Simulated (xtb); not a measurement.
xtb input:

```bash
xtb mol.xyz --gfn 2 --ohess tight --chrg 0 --uhf 1
```
mol.xyz:
```
15

C      0.31028314    -1.80999518    -0.14887318
C     -0.12023119    -0.40108298    -0.01244878
O      1.04547766     0.38376956     0.41800415
C      1.24354970     0.34744891     1.83254753
O     -0.56653040     0.03585165    -1.27192649
C     -1.03767700     1.37916121    -1.23574435
H      0.59951627    -2.28648897     0.81257560
H     -0.58246277    -2.45517010    -0.61135131
H      1.13112327    -1.93856504    -0.86548575
H     -0.93490713    -0.27201118     0.71529650
H      0.36119500     0.75299891     2.30928799
H      2.09795613     0.98954010     2.05110510
H     -1.84718442     1.52592333    -0.55127473
H     -1.42359399     1.64848534    -2.29601533
H     -0.21599427     2.06917273    -0.98249289
```

Task: Which total energy does the run end on?

Result: -21.19572 Eh (GFN2-xTB).
